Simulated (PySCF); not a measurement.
Broadened absorption spectrum of CH10GeOSi2

Compound: CH10GeOSi2.
SMILES: `C[O][GeH2][SiH2][SiH3]`

Method used: PySCF, TDDFT wB97X-D/def2-SVPD, vertical, gas phase, core orbitals frozen in the response. Isolated species at its PBE0-D3(BJ)/def2-SVP geometry (one conformer only). Relativistic effects, spin–orbit coupling among them, are left out although an element past zinc is present. Torsions of this conformer, `[CH3:1][O:2][GeH2:3][SiH2:4][SiH3:5]`: C1–O2–Ge3–Si4 64°, O2–Ge3–Si4–Si5 -55°.

Broadening: Gaussians 0.25 eV wide at half height, area fixed by f = 4.319×10⁻⁹ ∫ε dν̃. The width is an assumption, not a result. The curve ends short of the highest state used, and states not computed would add to its high-energy end.

```json
{"E (eV)": "5.58", "ε (L mol⁻¹ cm⁻¹)": "6"}
{"E (eV)": "5.62", "ε (L mol⁻¹ cm⁻¹)": "22"}
{"E (eV)": "5.66", "ε (L mol⁻¹ cm⁻¹)": "68"}
{"E (eV)": "5.70", "ε (L mol⁻¹ cm⁻¹)": "176"}
{"E (eV)": "5.74", "ε (L mol⁻¹ cm⁻¹)": "399"}
{"E (eV)": "5.79", "ε (L mol⁻¹ cm⁻¹)": "906"}
{"E (eV)": "5.83", "ε (L mol⁻¹ cm⁻¹)": "1490"}
{"E (eV)": "5.87", "ε (L mol⁻¹ cm⁻¹)": "2125"}
{"E (eV)": "5.91", "ε (L mol⁻¹ cm⁻¹)": "2631"}
{"E (eV)": "5.96", "ε (L mol⁻¹ cm⁻¹)": "2813"}
{"E (eV)": "6.00", "ε (L mol⁻¹ cm⁻¹)": "2530"}
{"E (eV)": "6.04", "ε (L mol⁻¹ cm⁻¹)": "1974"}
{"E (eV)": "6.08", "ε (L mol⁻¹ cm⁻¹)": "1336"}
{"E (eV)": "6.13", "ε (L mol⁻¹ cm⁻¹)": "672"}
{"E (eV)": "6.17", "ε (L mol⁻¹ cm⁻¹)": "331"}
{"E (eV)": "6.21", "ε (L mol⁻¹ cm⁻¹)": "142"}
{"E (eV)": "6.25", "ε (L mol⁻¹ cm⁻¹)": "56"}
{"E (eV)": "6.29", "ε (L mol⁻¹ cm⁻¹)": "31"}
{"E (eV)": "6.34", "ε (L mol⁻¹ cm⁻¹)": "70"}
{"E (eV)": "6.38", "ε (L mol⁻¹ cm⁻¹)": "197"}
{"E (eV)": "6.42", "ε (L mol⁻¹ cm⁻¹)": "506"}
{"E (eV)": "6.46", "ε (L mol⁻¹ cm⁻¹)": "1131"}
{"E (eV)": "6.51", "ε (L mol⁻¹ cm⁻¹)": "2545"}
{"E (eV)": "6.55", "ε (L mol⁻¹ cm⁻¹)": "4197"}
{"E (eV)": "6.59", "ε (L mol⁻¹ cm⁻¹)": "6131"}
{"E (eV)": "6.63", "ε (L mol⁻¹ cm⁻¹)": "8109"}
{"E (eV)": "6.68", "ε (L mol⁻¹ cm⁻¹)": "10592"}
{"E (eV)": "6.72", "ε (L mol⁻¹ cm⁻¹)": "12977"}
{"E (eV)": "6.76", "ε (L mol⁻¹ cm⁻¹)": "16170"}
{"E (eV)": "6.80", "ε (L mol⁻¹ cm⁻¹)": "20086"}
{"E (eV)": "6.85", "ε (L mol⁻¹ cm⁻¹)": "24527"}
{"E (eV)": "6.89", "ε (L mol⁻¹ cm⁻¹)": "25991"}
{"E (eV)": "6.93", "ε (L mol⁻¹ cm⁻¹)": "24659"}
{"E (eV)": "6.97", "ε (L mol⁻¹ cm⁻¹)": "20969"}
{"E (eV)": "7.01", "ε (L mol⁻¹ cm⁻¹)": "16470"}
{"E (eV)": "7.06", "ε (L mol⁻¹ cm⁻¹)": "12460"}
```

Q: Locate the maxima and give the states behind the curve.

A: 208 nm (5.95 eV), ε about 2800, made up of S1 (100%); 180 nm (6.89 eV), ε about 26000, made up of S3 (81%) and S4 (16%) (ε in L mol⁻¹ cm⁻¹; maxima over ε = 5, shares over 10%). The states used: S1 5.95 eV (f 0.026); S2 6.67 eV (f 0.068); S3 6.89 eV (f 0.195); S4 6.95 eV (f 0.043); S5 7.24 eV (f 0.151); S6 7.29 eV (f 0.0050); S7 7.33 eV (f 0.014); S8 7.49 eV (f 0.020); S9 7.56 eV (f 0.020); S10 7.66 eV (f 0.0037).

Q: On this curve, what absorbance would a 10⁻³ mol/L sample give at 193 nm over a 1 cm path?

A: 193 nm is 6.424 eV, where ε is about 550 L mol⁻¹ cm⁻¹, so A = ε c l ≈ 0.55 (Beer–Lambert, with the gas-phase spectrum and the assumed width).

Q: What would ε be at 6.89 eV, the highest of these maxima, with half the width (0.125 eV)?

A: About 47500 L mol⁻¹ cm⁻¹ against 26000, a factor of about 1.8; a lone state at its own centre would give exactly 2.

Q: Coming from long wavelengths, where does ε first pass 100 L mol⁻¹ cm⁻¹?

A: At about 218 nm (5.68 eV), 0.27 eV below S1.

All these states lie below the vertical ionisation energy of 9.35 eV (ΔSCF).

The TDDFT wB97X-D/def2-SVPD run behind this (15 atoms in its input) took 4.3 min on one thread of Arm Neoverse N1, with a peak memory of 1.1 GiB. The host was shared with other jobs.
